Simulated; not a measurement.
Consider the redistribution: `B[Si](F)(F)F` + `CB(C)[SiH3]` → `B[Si](F)(F)[SiH3]` + `CB(C)F`.

Calculated with an electronic-structure code (gas phase, PBE0-D4/def2-TZVP geometries, no zero-point term in ΔE). CCSD(T)/CBS is the MP2 limit (def2-TZVPP, def2-QZVPP) plus CCSD(T) − MP2 in def2-TZVPP, frozen cores. DFT in def2-TZVPP.

Task: Is it downhill or uphill in electronic energy at CCSD(T)/CBS, and by how much? (An estimate is asked.)

Result: The calculation gave: Nearly level: ΔE = +0.01 eV.

Task: What do these levels give: B97M-V, r2SCAN0-D4, BHLYP-D4, PBE-QIDH, PBE, r2SCAN, r2SCAN0, BHLYP, CCSD/def2-SVP, CCSD(T)/def2-SVP, HF/def2-TZVPP, HF/CBS(def2)? (Estimate.)

Result: Computed: B97M-V -0.06, r2SCAN0-D4 -0.05, BHLYP-D4 -0.05, PBE-QIDH -0.04, PBE -0.19, r2SCAN -0.08, r2SCAN0 -0.06, BHLYP -0.06, CCSD/def2-SVP -0.27, CCSD(T)/def2-SVP -0.28, HF/def2-TZVPP -0.01, HF/CBS(def2) 0.02 eV.

Largest T1 diagnostic among the species: 0.013.

Leaving LDA and LC-ωPBE aside and taking each functional with its dispersion term where it has one, the values, not all of them listed here, spread over 0.13 eV, from PBE-D4 to PBE-QIDH. From PBE to PBE0 (25 % exact exchange), in def2-TZVPP and without D4, ΔE moves by +0.06 eV. At CCSD(T), def2-SVP lies −0.29 eV from the extrapolated value and def2-TZVPP −0.02 eV.

Wall times of runs on species here (7 to 13 atoms): LC-wPBE/def2-TZVPP single point (2 runs), 1.4 to 2.6 s each on 4 threads; PBE0-D4/def2-TZVP vibrational analysis (4 runs), 57 s to 2.1 min each on 2 to 4 threads. The processor was Arm Neoverse V2 (where recorded). Some hosts were shared, and the program was a development build.
